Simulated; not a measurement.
Input:

Input:
```yaml
crystal:
  periodic: [false, false, false]
  atoms:
    - {symbol: Li, position_ang: [-1.10544332, -0.64455546, -0.93118323]}
    - {symbol: C, position_ang: [0.27006175, 0.15746604, 0.22748971]}
    - {symbol: H, position_ang: [0.85191820, -0.59472364, 0.77579538]}
    - {symbol: H, position_ang: [-0.15466566, 0.82698661, 0.98665647]}
    - {symbol: H, position_ang: [0.99870689, 0.75660719, -0.33384040]}
basis:
  gaussian:
    orbitals: def2-TZVPD
hamiltonian:
  xc: {name: B3LYP}
total_charge: -1
magnetization: {spin_polarized: true, initial_magnetization: 1}
```

Task: What final total energy does it print?

Result: -47.43234 Eh (B3LYP/def2-TZVPD). The basis has 81 functions.
